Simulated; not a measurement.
Br IV, 32 electrons, occupied as [Ar] 3d10 4s2 4p2 (the NIST ground configuration). Method: scalar-relativistic Kohn-Sham, PBE, spin-polarised, spherical densities, point nucleus; open shells are filled with parallel spins first; computed with a radial shooting solver on a logarithmic mesh with Libxc functionals.

Normalised radial functions P(r) = r R(r), r in bohr:

r	3p up	3d up	4p up
0.00539	0.0146	0.0001	0.0048
0.007978	0.0296	0.0004	0.0098
0.0119	0.0600	0.0011	0.0198
0.01761	0.1165	0.0033	0.0384
0.02607	0.2164	0.0095	0.0713
0.03889	0.3786	0.0272	0.1246
0.05755	0.5863	0.0718	0.1923
0.08585	0.7622	0.1776	0.2478
0.1271	0.7030	0.3845	0.2218
0.1895	0.1809	0.7218	0.0389
0.2805	-0.7066	1.0946	-0.2529
0.4151	-1.3839	1.2966	-0.4093
0.6193	-1.2795	1.1349	-0.1554
0.9166	-0.6533	0.7061	0.4037
1.367	-0.1661	0.2842	0.8244
2.024	-0.0178	0.0651	0.7205
3.019	-0.0005	0.0059	0.2986
4.468	0.0000	0.0002	0.0515

3p up: eigenvalue -211.93 eV, 1 radial node at r = 0.207 bohr, <r> = 0.564 bohr, 90 % of the charge inside 0.861 bohr. 3d up: eigenvalue -105.11 eV, 0 radial nodes, <r> = 0.588 bohr, 90 % of the charge inside 0.969 bohr. 4p up: eigenvalue -40.934 eV, 2 radial nodes at r = 0.201, 0.698 bohr, <r> = 1.76 bohr, 90 % of the charge inside 2.59 bohr.

The run behind this took 0.22 s of wall time on one thread (processor not recorded).
